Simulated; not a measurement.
AlMe2(OEt) (C4H11AlO), relaxed as a singlet with RKS r2SCAN-D4/def2-SVP, starting from the GFN2-xTB geometry. Force threshold 0.02 eV/Å.

Start:

```csv
atom,x (Å),y (Å),z (Å)
Al1,0.958,0.237,-0.460
C2,0.912,1.636,-1.889
H3,1.135,2.629,-1.489
H4,-0.077,1.707,-2.350
H5,1.633,1.447,-2.685
C6,2.415,-1.113,-0.225
H7,3.144,-1.093,-1.036
H8,2.015,-2.129,-0.168
H9,2.966,-0.951,0.706
O10,-0.280,0.219,0.636
C11,-1.370,0.148,1.504
C12,-2.465,-0.748,0.937
H13,-1.033,-0.247,2.470
H14,-1.766,1.159,1.664
H15,-3.305,-0.793,1.625
H16,-2.805,-0.355,-0.019
H17,-2.076,-1.751,0.780
```

```
step  energy (eV)  largest force component (eV/Å)  SCF passes
   1  -12961.8646                           1.065          18
   2  -12961.9299                           0.577          20
   3  -12961.9428                           0.127          20
   4  -12961.9433                           0.031          21
   5  -12961.9433                           0.012          13
```

Force components are those of the run's own axes.

End:

```xyz
17

Al    0.975    0.238   -0.474
C     0.942    1.597   -1.877
H     1.183    2.592   -1.462
H    -0.057    1.692   -2.335
H     1.667    1.403   -2.685
C     2.408   -1.073   -0.257
H     3.149   -1.047   -1.073
H     2.010   -2.101   -0.199
H     2.956   -0.907    0.688
O    -0.291    0.216    0.640
C    -1.375    0.146    1.501
C    -2.474   -0.747    0.948
H    -1.050   -0.240    2.489
H    -1.782    1.162    1.681
H    -3.329   -0.796    1.641
H    -2.834   -0.362   -0.019
H    -2.098   -1.771    0.792
```

By distances, no bond broke or formed. The bond that changes most is Al1–C2, from 2.00 to 1.95 Å (atoms count from 1).

No frequencies were taken in this run, so the end may be a saddle point.

Hardware: 4 threads of Arm Neoverse V2 on a shared host. Wall time 11 s.
